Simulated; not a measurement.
`NCC[CH2][AlH2]` + `CCNC` → `CC[N](C)[AlH2]` + `CCCN`  (ligand exchange at the Al–C bond)

Computed with an electronic-structure code on PBE0-D4/def2-TZVP structures; ΔE is electronic, products minus reactants. CCSD(T)/CBS adds triple-zeta CCSD(T) − MP2 to the extrapolated MP2 energy (def2 sets, frozen cores). DFT in def2-TZVPP. B3LYP here is the variant with VWN-RPA as its local correlation; programs differ in this. Each species was taken in one conformer, which may not be the lowest.

`NCC[CH2][AlH2]`:

```xyz
15

N    -1.974    1.101    0.491
C    -0.901    0.145    0.459
C     0.464    0.802    0.371
C     1.560   -0.259    0.250
Al    0.956   -1.478   -1.169
H    -1.994    1.662   -0.350
H    -2.878    0.660    0.598
H    -0.953   -0.476    1.359
H    -0.996   -0.580   -0.400
H     0.597    1.458    1.238
H     0.479    1.451   -0.514
H     2.525    0.206    0.026
H     1.683   -0.790    1.200
H     0.765   -3.043   -0.948
H     0.666   -0.860   -2.611
```

`CCNC`:

Z-matrix (Å, degrees):
```
C
C 1 1.514
H 1 1.092 2 110.6
H 1 1.092 2 111.0 3 120.6
H 1 1.094 2 111.0 3 -119.8
N 2 1.447 1 111.2 3 57.6
H 2 1.096 1 109.7 3 -61.5
H 2 1.106 1 109.7 3 -177.6
C 6 1.445 2 113.2 1 177.3
H 6 1.013 2 109.3 1 54.5
H 9 1.104 6 114.0 2 -54.9
H 9 1.094 6 109.5 2 65.4
H 9 1.092 6 109.9 2 -176.7
```

`CC[N](C)[AlH2]`:

```xyz
15

C     0.986    0.288    1.654
C     0.767    0.644    0.200
N    -0.290   -0.102   -0.444
C    -0.437    0.293   -1.828
Al   -1.351   -1.358    0.233
H     1.797    0.890    2.068
H     1.254   -0.765    1.773
H     0.090    0.473    2.252
H     1.707    0.493   -0.354
H     0.551    1.722    0.122
H    -1.236   -0.273   -2.311
H    -0.679    1.362   -1.918
H     0.488    0.121   -2.396
H    -2.406   -1.955   -0.789
H    -1.240   -1.833    1.738
```

`CCCN`:

```xyz
13

C    -0.384   -0.886    1.438
C    -0.515   -0.319    0.035
C     0.666    0.557   -0.360
N     0.617    1.139   -1.690
H    -0.314   -0.087    2.181
H    -1.239   -1.511    1.703
H     0.517   -1.500    1.532
H    -1.437    0.270   -0.045
H    -0.611   -1.136   -0.691
H     0.767    1.375    0.363
H     1.591   -0.026   -0.281
H    -0.212    1.712   -1.793
H     0.554    0.411   -2.391
```

Q: Is it downhill or uphill in electronic energy at CCSD(T)/CBS, and by how much? (Estimate.)

A: The calculation gave: Downhill: ΔE = -108.3 kJ/mol.

Q: What do these levels give: r2SCAN-D4, ωB97X-V, ωB97M-V, PBE, r2SCAN, B3LYP, MP2/def2-TZVPP, SCS-MP2/def2-TZVPP, MP2/def2-QZVPP, SCS-MP2/def2-QZVPP, HF/CBS(def2), CCSD/CBS(def2)? (Estimate.)

A: the program gave: r2SCAN-D4 -104.5, ωB97X-V -104.5, ωB97M-V -103.4, PBE -97.8, r2SCAN -104.3, B3LYP -107.1, MP2/def2-TZVPP -112.3, SCS-MP2/def2-TZVPP -113.0, MP2/def2-QZVPP -111.6, SCS-MP2/def2-QZVPP -112.2, HF/CBS(def2) -109.0, CCSD/CBS(def2) -107.9 kJ/mol.

Largest T1 diagnostic among the species: 0.012.

Wall-clock times of runs on species here (13 to 15 atoms): PBE0-D4/def2-TZVPP single point (4 runs), 1.9 to 4.4 s each; wB97X-V/def2-TZVPP single point (4 runs), 5.5 to 12 s each; B97M-V/def2-TZVPP single point (3 runs), 7 to 8 s each; PBE0-D4/def2-TZVP relaxation (4 runs), 13 to 39 s each; MP2/def2-QZVPP single point (4 runs), 17 to 39 s each; CCSD(T)/def2-TZVPP single point (4 runs), 87 s to 18 min each. They ran on 4 threads of Arm Neoverse V1 or Arm Neoverse V2 (where recorded). Some hosts were shared, so the times are rough. The program was a development build.
